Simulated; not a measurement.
`C[BH][Al]([OH])[InH2]`. The species carries charge 0 and has multiplicity 1. In takes the def2 core potential.

Cartesian coordinates in Å:
```
C 1.976 1.141 0.631
B 0.895 0.979 -0.479
Al -1.010 0.030 -0.241
O -2.434 0.932 0.062
In -1.574 -2.586 -0.358
H 1.643 1.076 1.668
H 2.625 2.012 0.501
H 2.636 0.270 0.461
H 1.232 1.321 -1.586
H -2.442 1.886 0.134
H -2.026 -3.418 -1.819
H -1.521 -3.643 1.026
```

(1) What are the harmonic wavenumbers in cm⁻¹ at PBE0-D4/def2-TZVP (finite differences of forces, unscaled)? (Estimate.)

(2) Is this a minimum?

(3) Give the ideal-gas thermochemistry at 298.15 K and 1 bar (rigid rotor, harmonic oscillator; point group C1, symmetry number 1).

(4) And at 400, 500, 600, 800 and 1000 K?

## Answers

(1) Computed: 34, 69, 80, 104, 116, 143, 208, 255, 321, 386, 439, 495, 553, 628, 642, 756, 814, 829, 1029, 1107, 1294, 1413, 1468, 1747, 1752, 2533, 2977, 3076, 3128, 3942.

(2) Yes, all 30 modes are real.

(3) Zero-point energy 193.4 kJ/mol; H(298) − E = 223.2 kJ/mol; entropy 434.9 J/(mol·K), of which translation 174.1, rotation 124.0, vibration 136.8; G(298) − E = 93.5 kJ/mol. Modes under 100 cm⁻¹ are hindered rotations or soft bends, so the harmonic entropy is rough.

(4) 
```csv
T (K),H − E (kJ/mol),S (J/mol/K),G − E (kJ/mol)
400,239.2,481.0,46.8
500,256.8,520.1,-3.3
600,275.8,554.7,-57.0
800,317.0,613.9,-174.1
1000,361.6,663.5,-302.0
```

Wall times of runs on this molecule (12 atoms): PBE0-D4/def2-TZVP relaxation, 1.8 min; PBE0-D4/def2-TZVP vibrational analysis, 2.6 min. They ran on 4 threads of Intel Xeon 6975P-C. The hosts were shared, and the program was a development build.
